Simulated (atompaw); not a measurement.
## Cutoff test, At (Z = 85), PAW (atompaw)

astatine, PAW, made with atompaw 4.2.0.5 (PBE, non-relativistic). Core [Xe] 4f14, reference 5d10 6s2 6p5. Waves: 6s (bound): rc 2.15 bohr; 6s channel at 3.5 Ry: rc 2.15 bohr; 6p (bound): rc 2.15 bohr; 6p channel at 4.65 Ry: rc 2.15 bohr; 5d (bound): rc 1.15 bohr; 5d channel at -1.45 Ry: rc 1.15 bohr. Local part: bessel scheme, radius 1.75 bohr. Core correction: smooth core density matched at 2.00 bohr. Augmentation charge: sinc compensation charge, radius 1.70 bohr; PAW radius 2.15 bohr; waves and projectors: custom polynom gramschmidtortho.

The pseudo-atom Hamiltonian at the reference potential is diagonalised in spherical Bessel functions j_l(qr) that vanish at 20 bohr, with q² up to the cutoff. All-electron valence levels (Ry): 6s -1.1035, 6p -0.4998, 5d -3.2814.

Q: How do the lowest levels (Ry) of each channel move with the cutoff, and are there ghosts?

A:

```json
{"cutoff (Ry)": "8", "s #1": "-1.0973", "s #2": "-0.0324", "p #1": "-0.4879", "d #1": "-0.5826", "d #2": "0.0649", "f #1": "0.1134", "f #2": "0.2350", "Σ f·Δε (mRy)": "27059.6"}
{"cutoff (Ry)": "15", "s #1": "-1.1034", "s #2": "-0.0338", "p #1": "-0.4990", "d #1": "-1.5465", "d #2": "0.0604", "f #1": "0.1134", "f #2": "0.2349", "Σ f·Δε (mRy)": "17352.9"}
{"cutoff (Ry)": "25", "s #1": "-2.7984", "s #2": "-1.1034", "p #1": "-0.4996", "d #1": "-2.5955", "d #2": "0.0564", "f #1": "0.1134", "f #2": "0.2349", "Σ f·Δε (mRy)": "6860.6"}
{"cutoff (Ry)": "40", "s #1": "-2.8269", "s #2": "-1.1035", "p #1": "-0.4997", "d #1": "-3.2066", "d #2": "0.0531", "f #1": "0.1134", "f #2": "0.2349", "Σ f·Δε (mRy)": "748.4"}
{"cutoff (Ry)": "55", "s #1": "-2.8299", "s #2": "-1.1035", "p #1": "-0.4998", "d #1": "-3.2775", "d #2": "0.0526", "f #1": "0.1134", "f #2": "0.2349", "Σ f·Δε (mRy)": "38.8"}
{"cutoff (Ry)": "80", "s #1": "-2.8319", "s #2": "-1.1035", "p #1": "-0.4998", "d #1": "-3.2800", "d #2": "0.0525", "f #1": "0.1134", "f #2": "0.2349", "Σ f·Δε (mRy)": "13.7"}
{"cutoff (Ry)": "110", "s #1": "-2.8325", "s #2": "-1.1035", "p #1": "-0.4998", "d #1": "-3.2813", "d #2": "0.0525", "f #1": "0.1134", "f #2": "0.2349", "Σ f·Δε (mRy)": "1.3"}
{"cutoff (Ry)": "160", "s #1": "-2.8328", "s #2": "-1.1035", "p #1": "-0.4998", "d #1": "-3.2814", "d #2": "0.0525", "f #1": "0.1134", "f #2": "0.2349", "Σ f·Δε (mRy)": "0.3"}
{"cutoff (Ry)": "400", "s #1": "-2.8328", "s #2": "-1.1035", "p #1": "-0.4998", "d #1": "-3.2814", "d #2": "0.0525", "f #1": "0.1134", "f #2": "0.2349", "Σ f·Δε (mRy)": "0.0"}
```

Result: ghost state, extra bound levels that the all-electron valence spectrum of the same l lacks: s at -38.5 eV (a true bound ghost makes a file unfit for plane-wave use); 10 mRy is reached at 90 Ry and 1 mRy at 120 Ry.

The atompaw run behind this took 0.7 s (wall time) on one thread (processor not recorded).
